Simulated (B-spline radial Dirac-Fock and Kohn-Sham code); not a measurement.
## Radiative decay of the 2s hole in Bk⁷⁺

System: berkelium as Bk⁷⁺ in the configuration [Rn] 5f4.

Model: independent-particle radiative and Coulomb Auger rates from relativistic LDA hole-state orbitals, with Dirac-Fock energies. Program: a radial atomic solver.

| line | multipole | energy (eV) | rate (s⁻¹) | share (%) |
| --- | --- | --- | --- | --- |
| L1-L3 | E1 | 5831.9 | 3.62e+14 | 7.35 |
| Lβ4 (L1-M2) | E1 | 19117.0 | 1.75e+15 | 35.6 |
| Lβ3 (L1-M3) | E1 | 20279.4 | 1.32e+15 | 26.9 |
| L1-M4 | E2 | 20909.6 | 9.08e+13 | 1.84 |
| L1-M5 | E2 | 21135.2 | 1.35e+14 | 2.74 |
| Lγ2 (L1-N2) | E1 | 23697.0 | 4.81e+14 | 9.76 |
| Lγ3 (L1-N3) | E1 | 24011.1 | 4.29e+14 | 8.72 |
| L1-N4 | E2 | 24306.2 | 1.59e+13 | 0.323 |
| L1-N5 | E2 | 24362.8 | 2.57e+13 | 0.521 |
| L1-O2 | E1 | 24940.9 | 1.26e+14 | 2.56 |
| Lγ4 (L1-O3) | E1 | 25019.9 | 1.16e+14 | 2.35 |
| L1-O4 | E2 | 25138.2 | 3.25e+12 | 0.0661 |
| L1-O5 | E2 | 25150.4 | 5.35e+12 | 0.109 |
| L1-P2 | E1 | 25255.4 | 2.85e+13 | 0.580 |
| L1-P3 | E1 | 25273.1 | 2.64e+13 | 0.536 |

The listed lines hold 100.0 % of the radiative rate. The radiative width is 3.24 eV in the length form and 3.27 eV in the velocity form; the two differ because the transition energies are not eigenvalue differences of the potential that gave the orbitals.

Values without a named source are computed, but for edge energies of neutral atoms, which are taken from tables.
